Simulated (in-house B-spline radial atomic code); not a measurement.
RPA and G0W0 for the dubnium ion Db⁵⁺, [Rn] 5f14, as one setting changes: the share of exact exchange in the PBE hybrid start. A dash marks a level of low quasi-particle weight. Computed with a B-spline radial code for spherical atoms: all electrons, scalar-relativistic (spin-free one-electron X2C), finite nucleus, each spin shell either full or empty, empty states to l = 9 with an (l + 1/2)⁻⁴ tail; G0W0 by contour deformation at full frequency.

Without the two-electron picture change, the correlation of inner shells comes somewhat too large for so heavy an element.

```
share of exact exchange in the PBE hybrid start  mean-field level (eV)  G0W0 level (eV)  RPA correlation (Eh)
                                              0                 -76.41        5f -86.74               -9.8777
                                            0.1                      ?                ?                     ?
                                            0.2                 -78.89        5f -86.72               -9.7585
                                            0.3                 -80.15        5f -86.70                -9.701
                                            0.4                 -81.40        5f -86.68               -9.6447
                                            0.5                      ?                ?                     ?
                                            0.6                 -83.94        5f -86.61               -9.5357
                                            0.7                 -85.21        5f -86.56               -9.4828
                                            0.8                 -86.49        5f -86.52                -9.431
                                            0.9                 -87.78        5f -86.47               -9.3803
                                              1                 -89.07        5f -86.41               -9.3304
```

Question: What belongs in the row for 0.5?

Answer: mean-field level (eV): -82.67; G0W0 level (eV): 5f -86.64; RPA correlation (Eh): -9.5896.

Question: What belongs in the row for 0.1?

Answer: mean-field level (eV): -77.65; G0W0 level (eV): 5f -86.73; RPA correlation (Eh): -9.8174.

Question: At what share of exact exchange does G0W0 leave the highest level unchanged?

Answer: Near 0.80, where the shift changes sign (-0.024 eV at 0.8, +1.311 eV at 0.9).

Cost: 11 timed runs behind this needed 3.6 to 4 s of wall time each (median 3.9 s), on one thread (processor not recorded).
